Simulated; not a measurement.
Input (r2SCAN/def2-TZVP):

Input:
```yaml
crystal:
  periodic: [false, false, false]
  atoms:
    - {symbol: C, position_ang: [2.66862050, -0.07382175, -0.61353991]}
    - {symbol: C, position_ang: [1.17550568, 0.21824551, -0.72659158]}
    - {symbol: C, position_ang: [0.38935059, -0.27509102, 0.49549779]}
    - {symbol: C, position_ang: [-1.08439323, 0.03183206, 0.44291221]}
    - {symbol: C, position_ang: [-1.65120787, 0.87762972, 1.29953845]}
    - {symbol: C, position_ang: [-1.87886856, -0.66499777, -0.62567867]}
    - {symbol: H, position_ang: [3.09779971, 0.40901695, 0.26762802]}
    - {symbol: H, position_ang: [3.21239215, 0.28618963, -1.48875953]}
    - {symbol: H, position_ang: [2.85336974, -1.14713831, -0.52425562]}
    - {symbol: H, position_ang: [0.78235991, -0.24919951, -1.63295985]}
    - {symbol: H, position_ang: [1.01388174, 1.29425314, -0.83836023]}
    - {symbol: H, position_ang: [0.52805006, -1.35980667, 0.58291424]}
    - {symbol: H, position_ang: [0.81901500, 0.16966379, 1.39659988]}
    - {symbol: H, position_ang: [-2.71016274, 1.10227201, 1.26046616]}
    - {symbol: H, position_ang: [-1.07371040, 1.37273272, 2.07080194]}
    - {symbol: H, position_ang: [-2.93971477, -0.42706071, -0.55422325]}
    - {symbol: H, position_ang: [-1.76222250, -1.75034301, -0.54840086]}
    - {symbol: H, position_ang: [-1.53510079, -0.38336033, -1.62428049]}
basis:
  gaussian:
    orbitals: def2-TZVP
hamiltonian:
  xc: {name: r2SCAN}
relax: {f_tol: 0.003, max_steps: 100}
```

Output:

```
Functional definition: r2SCAN
integrals: 0.21 GiB planned
1608 factors; their error is unknown
0.36 GiB of the device are held for the grids
1.47 GiB of device memory are held for the factors and their scratch space
mean field: 1.40 GiB planned
mean field evaluation 1: about -6397.3136 eV, gradient 8.7e1 eV
mean field evaluation 2: about -6382.2056 eV, gradient 1.1e2 eV
mean field evaluation 4: about -6415.5219 eV, gradient 1.3e1 eV
mean field evaluation 8: about -6415.9174 eV, gradient 2.5e-1 eV
mean field evaluation 16: about -6415.8542 eV, gradient 1.0e-2 eV
mean field -6415.85419436 eV, -235.7782928205 hartree, gradient 2.4e-5 eV, S^2 0.000000; 0 other end points of the search recorded, 0 dependent functions left out
the calculation of the forces begins
reference -6415.85420862 eV, -235.7782933445 hartree; 24, 24 occupied and 234, 234 virtual orbitals, 1608 factors
relax step   1: F+E_penalty+E_count = -6415.85419436 eV  Δ(F+E_penalty+E_count) = +0.000e0 eV  max|allowed force component| = 1.418e-1 eV/Å  Δτ_max = 0.0000 Å  (32 SCF iters, accepted)
these checks for a lower state are left out or cut short: starts, cluster_reference, orbital_swaps, neighbouring_geometries, increment
integrals: 0.21 GiB planned
1608 factors; their error is unknown
0.36 GiB of the device are held for the grids
1.47 GiB of device memory are held for the factors and their scratch space
mean field: 1.40 GiB planned
mean field -6415.85533239 eV, -235.7783346425 hartree, gradient 2.6e-5 eV, S^2 0.000000; 0 other end points of the search recorded, 0 dependent functions left out
the calculation of the forces begins
reference -6415.85534665 eV, -235.7783351664 hartree; 24, 24 occupied and 234, 234 virtual orbitals, 1608 factors
relax step   2: F+E_penalty+E_count = -6415.85533239 eV  Δ(F+E_penalty+E_count) = -1.138e-3 eV  max|allowed force component| = 4.833e-2 eV/Å  Δτ_max = 0.0102 Å  (33 SCF iters, accepted)
these checks for a lower state are left out or cut short: starts, cluster_reference, orbital_swaps, neighbouring_geometries, increment
integrals: 0.21 GiB planned
1608 factors; their error is unknown
0.36 GiB of the device are held for the grids
1.47 GiB of device memory are held for the factors and their scratch space
mean field: 1.39 GiB planned
mean field evaluation 32: about -6415.8555 eV, gradient 5.3e-4 eV
mean field -6415.85553808 eV, -235.7783422012 hartree, gradient 2.6e-5 eV, S^2 0.000000; 0 other end points of the search recorded, 0 dependent functions left out
the calculation of the forces begins
reference -6415.85555234 eV, -235.7783427253 hartree; 24, 24 occupied and 234, 234 virtual orbitals, 1608 factors
relax step   3: F+E_penalty+E_count = -6415.85553808 eV  Δ(F+E_penalty+E_count) = -2.057e-4 eV  max|allowed force component| = 8.367e-3 eV/Å  Δτ_max = 0.0075 Å  (33 SCF iters, accepted)
these checks for a lower state are left out or cut short: starts, cluster_reference, orbital_swaps, neighbouring_geometries, increment
integrals: 0.21 GiB planned
1608 factors; their error is unknown
0.36 GiB of the device are held for the grids
1.47 GiB of device memory are held for the factors and their scratch space
mean field: 1.39 GiB planned
mean field -6415.85560660 eV, -235.7783447194 hartree, gradient 2.6e-5 eV, S^2 0.000000; 0 other end points of the search recorded, 0 dependent functions left out
the calculation of the forces begins
reference -6415.85562086 eV, -235.7783452436 hartree; 24, 24 occupied and 234, 234 virtual orbitals, 1608 factors
relax step   4: F+E_penalty+E_count = -6415.85560660 eV  Δ(F+E_penalty+E_count) = -6.852e-5 eV  max|allowed force component| = 1.607e-2 eV/Å  Δτ_max = 0.0085 Å  (33 SCF iters, accepted)
these checks for a lower state are left out or cut short: starts, cluster_reference, orbital_swaps, neighbouring_geometries, increment
integrals: 0.21 GiB planned
1608 factors; their error is unknown
0.36 GiB of the device are held for the grids
1.47 GiB of device memory are held for the factors and their scratch space
mean field: 1.40 GiB planned
mean field -6415.85570862 eV, -235.7783484685 hartree, gradient 2.6e-5 eV, S^2 0.000000; 0 other end points of the search recorded, 0 dependent functions left out
the calculation of the forces begins
reference -6415.85572288 eV, -235.7783489928 hartree; 24, 24 occupied and 234, 234 virtual orbitals, 1608 factors
relax step   5: F+E_penalty+E_count = -6415.85570862 eV  Δ(F+E_penalty+E_count) = -1.020e-4 eV  max|allowed force component| = 2.014e-2 eV/Å  Δτ_max = 0.0111 Å  (33 SCF iters, accepted)
these checks for a lower state are left out or cut short: starts, cluster_reference, orbital_swaps, neighbouring_geometries, increment
integrals: 0.21 GiB planned
1608 factors; their error is unknown
0.36 GiB of the device are held for the grids
1.47 GiB of device memory are held for the factors and their scratch space
mean field: 1.39 GiB planned
mean field -6415.85590166 eV, -235.7783555627 hartree, gradient 2.7e-5 eV, S^2 0.000000; 0 other end points of the search recorded, 0 dependent functions left out
the calculation of the forces begins
reference -6415.85591594 eV, -235.7783560874 hartree; 24, 24 occupied and 234, 234 virtual orbitals, 1608 factors
relax step   6: F+E_penalty+E_count = -6415.85590166 eV  Δ(F+E_penalty+E_count) = -1.930e-4 eV  max|allowed force component| = 3.326e-2 eV/Å  Δτ_max = 0.0369 Å  (32 SCF iters, accepted)
these checks for a lower state are left out or cut short: starts, cluster_reference, orbital_swaps, neighbouring_geometries, increment
integrals: 0.21 GiB planned
1608 factors; their error is unknown
0.36 GiB of the device are held for the grids
1.47 GiB of device memory are held for the factors and their scratch space
mean field: 1.39 GiB planned
mean field -6415.85593484 eV, -235.7783567819 hartree, gradient 2.7e-5 eV, S^2 0.000000; 0 other end points of the search recorded, 0 dependent functions left out
the calculation of the forces begins
reference -6415.85594912 eV, -235.7783573067 hartree; 24, 24 occupied and 234, 234 virtual orbitals, 1608 factors
relax step   7: F+E_penalty+E_count = -6415.85593484 eV  Δ(F+E_penalty+E_count) = -3.318e-5 eV  max|allowed force component| = 3.266e-2 eV/Å  Δτ_max = 0.0206 Å  (32 SCF iters, accepted)
these checks for a lower state are left out or cut short: starts, cluster_reference, orbital_swaps, neighbouring_geometries, increment
integrals: 0.21 GiB planned
1608 factors; their error is unknown
0.36 GiB of the device are held for the grids
1.47 GiB of device memory are held for the factors and their scratch space
mean field: 1.40 GiB planned
mean field evaluation 64: about -6415.9103 eV, gradient 8.1e-1 eV
mean field -6415.85601223 eV, -235.7783596262 hartree, gradient 2.7e-5 eV, S^2 0.000000; 0 other end points of the search recorded, 0 dependent functions left out
the calculation of the forces begins
reference -6415.85602652 eV, -235.7783601510 hartree; 24, 24 occupied and 234, 234 virtual orbitals, 1608 factors
relax step   8: F+E_penalty+E_count = -6415.85601223 eV  Δ(F+E_penalty+E_count) = -7.740e-5 eV  max|allowed force component| = 1.598e-2 eV/Å  Δτ_max = 0.0070 Å  (33 SCF iters, accepted)
these checks for a lower state are left out or cut short: starts, cluster_reference, orbital_swaps, neighbouring_geometries, increment
integrals: 0.21 GiB planned
1608 factors; their error is unknown
0.36 GiB of the device are held for the grids
1.47 GiB of device memory are held for the factors and their scratch space
mean field: 1.40 GiB planned
mean field -6415.85603004 eV, -235.7783602804 hartree, gradient 2.7e-5 eV, S^2 0.000000; 0 other end points of the search recorded, 0 dependent functions left out
the calculation of the forces begins
reference -6415.85604432 eV, -235.7783608052 hartree; 24, 24 occupied and 234, 234 virtual orbitals, 1608 factors
relax step   9: F+E_penalty+E_count = -6415.85603004 eV  Δ(F+E_penalty+E_count) = -1.780e-5 eV  max|allowed force component| = 7.136e-3 eV/Å  Δτ_max = 0.0019 Å  (34 SCF iters, accepted)
these checks for a lower state are left out or cut short: starts, cluster_reference, orbital_swaps, neighbouring_geometries, increment
integrals: 0.21 GiB planned
1608 factors; their error is unknown
0.36 GiB of the device are held for the grids
1.47 GiB of device memory are held for the factors and their scratch space
mean field: 1.39 GiB planned
mean field -6415.85603494 eV, -235.7783604605 hartree, gradient 2.7e-5 eV, S^2 0.000000; 0 other end points of the search recorded, 0 dependent functions left out
the calculation of the forces begins
reference -6415.85604922 eV, -235.7783609853 hartree; 24, 24 occupied and 234, 234 virtual orbitals, 1608 factors
relax step  10: F+E_penalty+E_count = -6415.85603494 eV  Δ(F+E_penalty+E_count) = -4.901e-6 eV  max|allowed force component| = 2.586e-3 eV/Å  Δτ_max = 0.0026 Å  (34 SCF iters, accepted)
integrals: 0.21 GiB planned
1608 factors; their error is unknown
0.36 GiB of the device are held for the grids
1.47 GiB of device memory are held for the factors and their scratch space
mean field: 1.39 GiB planned
mean field evaluation 96: about -6415.8980 eV, gradient 2.4e0 eV
mean field -6415.85603494 eV, -235.7783604605 hartree, gradient 2.7e-5 eV, S^2 0.000000; 1 other end points of the search recorded, 0 dependent functions left out
the calculation of the forces begins
reference -6415.85604922 eV, -235.7783609853 hartree; 24, 24 occupied and 234, 234 virtual orbitals, 1608 factors
Total energy: -6415.85604922 eV, -235.7783609853 hartree
Atom 0 at     2.662473    -0.077863    -0.610994 Å, force    -0.000482     0.000128     0.000425 eV/Å
Atom 1 at     1.167975     0.186222    -0.742866 Å, force     0.001448    -0.000318    -0.000271 eV/Å
Atom 2 at     0.391228    -0.262441     0.500446 Å, force    -0.002304     0.001795    -0.000461 eV/Å
Atom 3 at    -1.081542     0.038514     0.448683 Å, force     0.000503    -0.002586    -0.000248 eV/Å
Atom 4 at    -1.659209     0.858018     1.327597 Å, force     0.000286     0.000476     0.000624 eV/Å
Atom 5 at    -1.864575    -0.631311    -0.641522 Å, force     0.000619     0.000875     0.000071 eV/Å
Atom 6 at     3.081422     0.456984     0.246100 Å, force    -0.000096    -0.000650    -0.000915 eV/Å
Atom 7 at     3.206013     0.242690    -1.502766 Å, force    -0.000122    -0.000393     0.000730 eV/Å
Atom 8 at     2.860773    -1.143524    -0.463658 Å, force     0.000013     0.000945    -0.000127 eV/Å
Atom 9 at     0.782871    -0.332222    -1.627117 Å, force    -0.000103     0.000731     0.000226 eV/Å
Atom 10 at     0.989083     1.255110    -0.906457 Å, force    -0.000226    -0.000582    -0.000311 eV/Å
Atom 11 at     0.532646    -1.346132     0.622376 Å, force     0.000318    -0.000325     0.000534 eV/Å
Atom 12 at     0.827193     0.213543     1.385114 Å, force     0.000290    -0.000466     0.000144 eV/Å
Atom 13 at    -2.722200     1.072115     1.289552 Å, force    -0.000162    -0.000258     0.000081 eV/Å
Atom 14 at    -1.085273     1.337709     2.113537 Å, force     0.000066     0.000316    -0.000452 eV/Å
Atom 15 at    -2.932788    -0.432375    -0.546710 Å, force     0.000936    -0.000430    -0.000481 eV/Å
Atom 16 at    -1.708932    -1.715816    -0.622186 Å, force    -0.000195     0.001470    -0.000321 eV/Å
Atom 17 at    -1.542196    -0.288206    -1.629820 Å, force    -0.000790    -0.000727     0.000754 eV/Å
Dipole moment:     0.061951    -0.065037    -0.101551 e Å
```
